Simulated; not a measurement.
Program: an electronic-structure code. Geometries: PBE0-D4/def2-TZVP. ΔE: electronic, gas phase. CBS: MP2 limit from def2 TZ/QZ plus the TZ coupled-cluster correction, frozen cores. DFT in def2-TZVPP. def2 core potentials past Kr. For Ga, Sn outer-core shells are correlated without core-valence functions, which leaves a few kJ/mol of doubt a bond. Scalar relativity is left out up to krypton. Each species was taken in one conformer, which may not be the lowest.

Reaction (redistribution): `[F][Ga]([SH])[Cl]` + `C[CH2][SnH2][SiH3]` → `[CH3][Ga]([F])[SH]` + `[SiH3][SnH2][CH2]Cl`

| level | ΔE (kcal/mol) |
| --- | --- |
| PBE | 29.4 |
| HF/def2-TZVPP | 35.6 |

Q: What does CCSD(T)/CBS give? (An estimate is asked.)

A: The calculation gave: +30.4 kcal/mol. The listed levels differ from it by -1.0, 5.2 kcal/mol.

Largest T1 diagnostic among the species: 0.013.

From PBE to PBE0 (25 % exact exchange), in def2-TZVPP and without D4, ΔE moves by +1.8 kcal/mol. In def2-TZVPP, CCSD(T) changes the Hartree–Fock value by −3.7 kcal/mol (the triples alone add −0.5 kcal/mol) and MP2 changes it by −3.4 kcal/mol.

CCSD(T)/CBS has its own doubt, a few kJ/mol and more with outer-core shells, so smaller differences from it don't rank the levels.

Wall times of runs on species here: PBE0-D4/def2-TZVP vibrational analysis (2 runs), 93 s to 2.7 min each. They ran on 2 to 4 threads (processor not recorded). Development build of the program.
